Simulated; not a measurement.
All-electron atom: the holmium ion Ho4+ in [Xe] 4f(5/2: 6, 7/2: 2) 6p(1/2: 1, 3/2: 0) (not the ground configuration).

Method: Dirac Kohn-Sham, BLYP, spin-unpolarised, spherical densities, finite nucleus; Fermi nuclear charge, rms radius 5.2022 fm; computed with a radial shooting solver on a logarithmic mesh with Libxc functionals.

Energy parts (eV):
total: -343510.16
kinetic: 377952.78
electron-nucleus: -844253.41
Hartree: 130137.65
exchange-correlation: -7347.18

Orbitals (lengths in bohr, moments of r in powers of bohr):
orbital  occ.  eigenvalue (eV)      <r>  small-component weight
1s1/2       2        -55496.38  0.02074                6.27e-02
2s1/2       2        -9335.393  0.08754                1.40e-02
2p1/2       2        -8889.569  0.07290                1.40e-02
2p3/2       4        -8032.566  0.08007                1.29e-02
3s1/2       2        -2140.659   0.2295                4.48e-03
3p1/2       2        -1945.364   0.2192                4.42e-03
3p3/2       4        -1766.461   0.2327                4.11e-03
3d3/2       4        -1431.036   0.2054                3.99e-03
3d5/2       6        -1391.969   0.2096                3.90e-03
4s1/2       2        -478.1086   0.5167                1.45e-03
4p1/2       2        -400.3794   0.5257                1.37e-03
4p3/2       4        -359.6663   0.5559                1.26e-03
4d3/2       4        -231.3556   0.5826                1.09e-03
4d5/2       6        -223.8719   0.5930                1.06e-03
4f5/2       6         -68.6891   0.7098                7.05e-04
4f7/2       2         -67.5039   0.7177                6.94e-04
5s1/2       2        -105.5004    1.201                3.41e-04
5p1/2       2         -82.3122    1.311                2.87e-04
5p3/2       4         -75.7645    1.388                2.58e-04
6p1/2       1         -30.0951    2.979                7.15e-05
6p3/2       0         -28.7220    3.109                6.71e-05

The highest occupied level is 6p1/2 at -30.095 eV. Summed over all electrons, <r^2> = 38.39 bohr^2, which gives a Langevin (diamagnetic) susceptibility term of -30.4 x 10^-6 cm^3/mol. The density falls to 0.001 e/bohr^3 at r = 4.01 bohr. The electron density at the nucleus is 8.058e+05 e/bohr^3.

Time and hardware: the calculation behind this took 0.25 s of wall time on one thread (processor not recorded).
